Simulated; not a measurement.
Calculated with an electronic-structure code (gas phase, PBE0-D4/def2-TZVP geometries, no zero-point term in ΔE). CCSD(T)/CBS is the MP2 limit (def2-TZVPP, def2-QZVPP) plus CCSD(T) − MP2 in def2-TZVPP, frozen cores. Functionals use def2-TZVPP. Elements past krypton have def2 core potentials. For In outer-core shells are correlated without core-valence functions, which leaves a few kJ/mol of doubt a bond. One conformer a species, not always the lowest.

Reaction (ligand exchange at the In–O bond): `CC[O][InH2]` + CH₃NH₂ → `C[NH][InH2]` + ethanol

```tsv
species	PBE energy (Eh)
`CC[O][InH2]`	-345.62886
CH₃NH₂	-95.76706
`C[NH][InH2]`	-286.48303
`CCO`	-154.90823
```

Task: Work out ΔE.

Result: ΔE = (-286.48303) + (-154.90823) − (-345.62886) − (-95.76706) = 0.00466 Eh = +2.9 kcal/mol. CCSD(T)/CBS gives +3.3 kcal/mol.

Task: What do rigid-rotor, harmonic-oscillator terms from PBE0-D4/def2-TZVP frequencies (298.15 K, 1 bar) make of the CCSD(T)/CBS value? (Best estimate.)

Result: Computed: ΔZPE = -0.1 kcal/mol, ΔH = +3.2 kcal/mol, ΔS = -5 J/(mol·K), ΔG = +3.5 kcal/mol. Modes under 50 cm⁻¹ make the entropy rough.

Largest T1 diagnostic among the species: 0.016.

Leaving LDA and LC-ωPBE aside and taking each functional with its dispersion term where it has one, the values, not all of them listed here, spread over 2.4 kcal/mol, from PBE-QIDH to B97M-V. LDA lies −1.1 kcal/mol from PBE without D4. In def2-TZVPP, CCSD(T) changes the Hartree–Fock value by −1.0 kcal/mol (the triples alone add +0.0 kcal/mol) and MP2 changes it by −1.4 kcal/mol.

Wall times of runs on species here (7 to 11 atoms): PBE0-D4/def2-TZVPP single point (4 runs), 1.1 to 4.4 s each; B97M-V/def2-TZVPP single point (4 runs), 3.6 to 12 s each; PBE0-D4/def2-TZVP relaxation (4 runs), 4.4 to 37 s each; PBE0-D4/def2-TZVP vibrational analysis (4 runs), 25 s to 5.3 min each. They ran on 2 threads (processor not recorded). The program was a development build.
